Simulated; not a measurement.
Results of a calculation; reference values are marked as such.
All-electron atom: S+ in [Ne] 3s2 3p3.

Code: a radial shooting solver on a logarithmic mesh with Libxc functionals. Model: scalar-relativistic Kohn-Sham, r2SCAN, spin-polarised, spherical densities, finite nucleus; open shells are filled with parallel spins first; meta-GGA in the generalised Kohn-Sham scheme; Fermi nuclear charge, rms radius 3.2611 fm.

Energy parts (eV):
part                      energy
total                 -10853.340
kinetic                10896.103
electron-nucleus      -25713.437
Hartree                 4655.556
exchange-correlation    -691.562

Orbitals (lengths in bohr, moments of r in powers of bohr; r(max) is where P^2 peaks; r(90%) holds 90 % of the orbital's charge):
| orbital | occ. | eigenvalue (eV) | <r^4> | r(max) | <1/r> | r(90%) |
|---|---|---|---|---|---|---|
| 1s up | 1 | -2431.122 | 0.0004141 | 0.06331 | 15.66 | 0.173 |
| 1s down | 1 | -2430.487 | 0.0004136 | 0.06331 | 15.66 | 0.173 |
| 2s up | 1 | -228.0224 | 0.1334 | 0.3873 | 3.082 | 0.746 |
| 2s down | 1 | -227.6543 | 0.1323 | 0.3878 | 3.077 | 0.747 |
| 2p up | 3 | -170.9213 | 0.1290 | 0.3258 | 2.963 | 0.734 |
| 2p down | 3 | -170.1888 | 0.1272 | 0.3265 | 2.959 | 0.734 |
| 3s up | 1 | -29.9762 | 15.43 | 1.395 | 0.8327 | 2.46 |
| 3s down | 1 | -25.3627 | 16.78 | 1.391 | 0.8264 | 2.50 |
| 3p up | 3 | -18.4608 | 28.36 | 1.545 | 0.7184 | 2.86 |
| 3p down | 0 | -14.1393 | 32.31 | 1.556 | 0.7041 | 2.96 |

The highest occupied level is 3p up at -18.461 eV. Spin moment in Bohr magnetons: 3. For comparison, the ionisation energy in NIST's Atomic Spectra Database is 23.338 eV (measured). In exact Kohn-Sham theory the highest level is minus the ionisation energy, but local and semilocal functionals leave it too shallow, through self-interaction and a potential that decays too fast; potentials with the right tail come closer. The spin density at the nucleus is 0.0752 e/bohr^3 (1s -0.4551, 2s 0.4435, 3s 0.0868). The electron density at the nucleus is 2953 e/bohr^3 (large components only).

Run on one thread of a shared host, so times are rough (Arm Neoverse V2): 0.11 s of CPU time, 0.11 s wall, 15 iterations on 2189 mesh points.
